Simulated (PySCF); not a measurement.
Predicted microwave data (PBE0-D3(BJ)/def2-SVP geometry optimisation, gas phase in PySCF 2.14.0) for one isomer of C10H12:

- Rotational constants: A = 3973, B = 685.4, C = 618.6 MHz
- Dipole components: |μa| = 0.64 D, |μb| = 0.02 D, |μc| = 0.02 D
- Inertial defect: -47.52 u·Å²
- κ: -0.96

**Question.** Which candidate fits, each taken in the one conformer that was computed?
A. `[CH3:1][c:2]1[cH:3][cH:4][c:5]([CH:6]2[CH2:7][CH2:8]2)[cH:9][cH:10]1` with C4–C5–C6–C7 36°
B. `CC1=C[C@@H]2C=C[C@H]1C=C2C`
C. `[CH2:1]=[CH:2][c:3]1[cH:4][cH:5][c:6]([CH2:7][CH3:8])[cH:9][cH:10]1` with C1–C2–C3–C4 1°, C5–C6–C7–C8 87° (4-ethylstyrene)
D. `[CH2:1]=[C:2]([CH2:3][CH3:4])[c:5]1[cH:6][cH:7][cH:8][cH:9][cH:10]1` with C1–C2–C3–C4 -118°, C1–C2–C5–C6 37°
E. `[CH2:1]=[CH:2][c:3]1[cH:4][cH:5][cH:6][cH:7][c:8]1[CH2:9][CH3:10]` with C1–C2–C3–C4 -27°, C7–C8–C9–C10 102° (o-ethylstyrene)
F. `[CH:1]#[C:2]/[CH:3]=[CH:4]/[C@:5]12[CH2:6][CH2:7][C@H:8]([CH2:9]1)[CH2:10]2` with C3–C4–C5–C6 -119°

**Answer.** C. It is C=Cc1ccc(CC)cc1, a near-prolate asymmetric top, point group C1. The candidates at the same level (rigid rotor, commonest isotopes):

```tsv
SMILES	A (MHz)	B (MHz)	C (MHz)	μa (D)	μb (D)	μc (D)	Δ (u·Å²)	point group	rotor
C=Cc1ccccc1CC	1614	1350	786.5	0.23	0.30	0.01	-44.89	C1	asymmetric top
CC1=C[C@@H]2C=C[C@H]1C=C2C	2262	1228	1125	0.00	0.21	0.00	-185.73	C2	asymmetric top
C=C(CC)c1ccccc1	2423	939.2	787.2	0.06	0.36	0.10	-104.65	C1	asymmetric top
C=Cc1ccc(CC)cc1	3973	685.4	618.6	0.64	0.02	0.02	-47.52	C1	near-prolate asymmetric top
C#C/C=C/[C@]12CC[C@H](C1)C2	4188	653.9	635.1	1.18	0.03	0.12	-97.74	C1	near-prolate asymmetric top
Cc1ccc(C2CC2)cc1	4050	741.1	661.6	0.09	0.00	0.06	-42.89	–	near-prolate asymmetric top
```

`C#C/C=C/[C@]12CC[C@H](C1)C2` has A 5 % too high; `C=C(CC)c1ccccc1` has A 39 % too low; `CC1=C[C@@H]2C=C[C@H]1C=C2C` has C 82 % too high; `C=Cc1ccccc1CC` has B 97 % too high; `Cc1ccc(C2CC2)cc1` has B 8 % too high. No structure here is proved a minimum.

Timing: 6 timed runs behind this (PBE0-D3(BJ)/def2-SVP geometry optimisation; inputs of 22 atoms) took 76 s to 7.5 min of wall time each (median 2.4 min), on one thread of various Arm Neoverse and Intel Xeon processors (where recorded). Some hosts were shared, so the times are rough.
